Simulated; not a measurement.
Kohn–Sham single points on `CO[SiH](Cl)C#N`.

```yaml
crystal:
  periodic: [false, false, false]
  atoms:
    - {symbol: C, position_ang: [-0.375813, -1.182631, 0.988676]}
    - {symbol: O, position_ang: [0.765695, -0.626733, 0.356942]}
    - {symbol: Si, position_ang: [0.762371, 0.443249, -0.847730]}
    - {symbol: Cl, position_ang: [-0.143168, -0.265733, -2.528670]}
    - {symbol: C, position_ang: [-0.230977, 1.919689, -0.335906]}
    - {symbol: N, position_ang: [-0.846905, 2.826222, 0.017933]}
    - {symbol: H, position_ang: [-0.027666, -1.789958, 1.823321]}
    - {symbol: H, position_ang: [-0.932448, -1.815210, 0.292627]}
    - {symbol: H, position_ang: [-1.034751, -0.396774, 1.368888]}
    - {symbol: H, position_ang: [2.146663, 0.836579, -1.133279]}
basis:
  gaussian: {orbitals: def2-TZVPP}
hamiltonian: {xc: pbe, dispersion: d4}
output: {forces: true, orbitals: {seedname: orbitals}}
```

```sh
$ dft run in.yaml --threads 4 --pin off --events-out ev --progress --plain --max-ram 10444MiB
```

It prints (some lines left out):

```
Functional definition: PBE
1484 factors; their error is unknown
mean field evaluation 1: about -26053.7888 eV, gradient 7.6e1 eV
mean field evaluation 2: about -26011.9162 eV, gradient 1.6e2 eV
mean field evaluation 4: about -26064.6411 eV, gradient 2.1e1 eV
mean field evaluation 8: about -26065.5774 eV, gradient 1.3e-1 eV
mean field evaluation 16: about -26065.5380 eV, gradient 5.9e-4 eV
mean field -26065.53802407 eV, -957.8908545282 hartree, gradient 6.6e-5 eV, S^2 0.000000; 0 other end points of the search recorded, 0 dependent functions left out
reference -26065.53806727 eV, -957.8908561160 hartree; 31, 31 occupied and 233, 233 virtual orbitals, 1484 factors
Total energy: -26065.79577028 eV, -957.9003265269 hartree
Atom 0 at    -0.375813    -1.182631     0.988676 Å, force    -0.182638    -0.082727     0.100075 eV/Å
Atom 1 at     0.765695    -0.626733     0.356942 Å, force     0.438887    -0.202632     0.233081 eV/Å
Atom 2 at     0.762371     0.443249    -0.847730 Å, force    -0.000266     0.370065    -0.194722 eV/Å
Atom 3 at    -0.143168    -0.265733    -2.528670 Å, force    -0.143113    -0.112631    -0.290422 eV/Å
Atom 4 at    -0.230977     1.919689    -0.335906 Å, force     0.784371    -1.125293    -0.462425 eV/Å
Atom 5 at    -0.846905     2.826222     0.017933 Å, force    -0.849542     1.243841     0.493661 eV/Å
Atom 6 at    -0.027666    -1.789958     1.823321 Å, force     0.061204    -0.136270     0.183821 eV/Å
Atom 7 at    -0.932448    -1.815210     0.292627 Å, force    -0.133392    -0.140176    -0.134056 eV/Å
Atom 8 at    -1.034751    -0.396774     1.368888 Å, force    -0.155725     0.152554     0.088126 eV/Å
Atom 9 at     2.146663     0.836579    -1.133279 Å, force     0.180212     0.033269    -0.017139 eV/Å
Dipole moment:     0.176733    -0.568289     0.068528 e Å
```

Hardware: 4 threads of an Arm Neoverse V1 on a shared host. Wall time 2.9 s, peak host memory 0.38 GiB.

The same input with `hamiltonian: {xc: {name: CAM-B3LYP}, dispersion: d4}` and no forces (abridged; 4.3 s):

```
Functional definition: CAM-B3LYP
mean field evaluation 16: about -26079.6857 eV, gradient 6.3e-5 eV
mean field -26079.68571638 eV, -958.4107726309 hartree, gradient 6.3e-5 eV, S^2 0.000000
Total energy: -26079.91172767 eV, -958.4190783927 hartree
```

The same input with `hamiltonian: {xc: {name: revPBE}, dispersion: d4}` and no forces (abridged; 2.4 s):

```
Functional definition: revPBE
mean field evaluation 16: about -26075.7119 eV, gradient 6.0e-4 eV
mean field -26075.71194589 eV, -958.2647392589 hartree, gradient 3.1e-5 eV, S^2 0.000000
Total energy: -26076.44742610 eV, -958.2917676582 hartree
```

Changing it to `hamiltonian: {xc: {name: PBE-QIDH}}` and no forces (abridged; 7.5 s):

```
Functional definition: PBE-QIDH
mean field evaluation 16: about -26051.4971 eV, gradient 4.2e-4 eV
mean field -26051.49705821 eV, -957.3748585505 hartree, gradient 5.7e-6 eV, S^2 0.000000
14 core orbitals not correlated: weight in the atoms' cores, before any rotation towards them, 1.000 or more for the frozen orbitals, at most 0.000 for the correlated occupied ones
second order -32.14059228 eV of doubles, -0.00000000 eV of singles
Total energy: -26062.21060203 eV, -957.7685740240 hartree
```

With the line `hamiltonian: {xc: {name: B3LYP}, dispersion: d4}` (abridged; 6 s):

```
Functional definition: B3LYP
mean field evaluation 16: about -26082.5554 eV, gradient 2.8e-4 eV
mean field -26082.55541956 eV, -958.5162322779 hartree, gradient 6.2e-5 eV, S^2 0.000000
Total energy: -26082.97070644 eV, -958.5314937893 hartree
Atom 0 force    -0.281262    -0.187534     0.212596 eV/Å
Atom 1 force     0.203080     0.058317    -0.065553 eV/Å
Atom 2 force     0.256427     0.190862     0.021131 eV/Å
Atom 3 force    -0.098273    -0.089079    -0.192726 eV/Å
Atom 4 force     0.018814     0.002794     0.004151 eV/Å
Atom 5 force    -0.028835     0.036650     0.014250 eV/Å
Atom 6 force    -0.032898     0.031171    -0.044661 eV/Å
Atom 7 force     0.027254     0.033883     0.046797 eV/Å
Atom 8 force     0.034622    -0.053074    -0.018666 eV/Å
Atom 9 force    -0.098928    -0.023991     0.022683 eV/Å
Dipole moment:     0.181761    -0.571623     0.068374 e Å
```

The same input with `hamiltonian: {xc: {name: BLYP}, dispersion: d4}` and no forces (abridged; 2.4 s):

```
Functional definition: BLYP
mean field evaluation 16: about -26079.8846 eV, gradient 5.6e-4 eV
mean field -26079.88464795 eV, -958.4180832313 hartree, gradient 3.2e-5 eV, S^2 0.000000
Total energy: -26080.44191423 eV, -958.4385623897 hartree
```

B3LYP takes the VWN-RPA correlation (the form of Gaussian; ORCA's B3LYP/G).
